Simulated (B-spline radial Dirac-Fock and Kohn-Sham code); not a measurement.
Two-hole binding energies of Mt⁶⁴⁺

System: meitnerium as Mt⁶⁴⁺, [Kr] 4d9 (predicted ground configuration).

These are calculated numbers from a radial B-spline solver; the model is multi-electron Dirac-Fock with separately optimised hole states, Breit and Lamb-shift corrections added in first order. U is the two-hole binding energy less the two single-hole energies, the effective repulsion of the holes after relaxation. Each two-hole energy is an average over J within one jj subconfiguration.

```
          holes  E(a) (eV)  E(b) (eV)  E(ab) (eV)  U (eV)
           1s⁻²   181059.5   181059.5    365104.4  2985.4
   1s⁻¹ 3p1/2⁻¹   181059.5    12754.7    194174.5   360.3
           2s⁻²    39514.8    39514.8     79560.4   530.8
   2s⁻¹ 2p1/2⁻¹    39514.8    38450.8     78491.2   525.6
   2s⁻¹ 2p3/2⁻¹    39514.8    29271.9     69225.0   438.3
2p1/2⁻¹ 2p3/2⁻¹    38450.8    29271.9     68243.4   520.6
        2p3/2⁻²    29271.9    29271.9     59010.8   466.9
   2s⁻¹ 3p1/2⁻¹    39514.8    12754.7     52542.3   272.8
   2s⁻¹ 3p3/2⁻¹    39514.8    10485.6     50229.7   229.4
2p1/2⁻¹ 3p3/2⁻¹    38450.8    10485.6     49177.0   240.6
2p1/2⁻¹ 3d3/2⁻¹    38450.8     9763.4     48469.2   254.9
2p3/2⁻¹ 3p1/2⁻¹    29271.9    12754.7     42292.5   265.9
        3p1/2⁻²    12754.7    12754.7     25725.8   216.5
        3p3/2⁻²    10485.6    10485.6           ?       ?
```

Question: Give the missing two-hole energy and U.

Answer: E(ab) = 21143.8 eV and U = 172.6 eV.
